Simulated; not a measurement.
Q: Charge is removed step by step from the 5s level of Hf3+, starting from [Xe] 4f14 5d1. Level of theory: non-relativistic Kohn-Sham, PBE, spin-unpolarised, spherical densities, point nucleus; relativity is left out, which matters for an element this heavy (a radial shooting solver on a logarithmic mesh with Libxc functionals). At the starting occupation the eigenvalue is -82.237 eV. Estimate the energy to remove one whole electron from this level, the eigenvalue at the end, and how far E(n) bends from a straight line.

A: Delta-SCF 90.264 eV; final eigenvalue -98.419 eV; the deviation from the straight line is -2.023 eV at 0.5 electron removed, the largest on the grid computed. Slater's transition state (half an electron removed) gives 90.232 eV. Integrating minus the eigenvalue over the occupation (Janak's theorem) gives 90.264 eV. The mean slope of the eigenvalue, de/dn, is 16.2 eV per electron.

Run times: 9 timed runs behind this needed 0.16 to 0.17 s of wall time each (median 0.17 s), on one thread (processor not recorded).
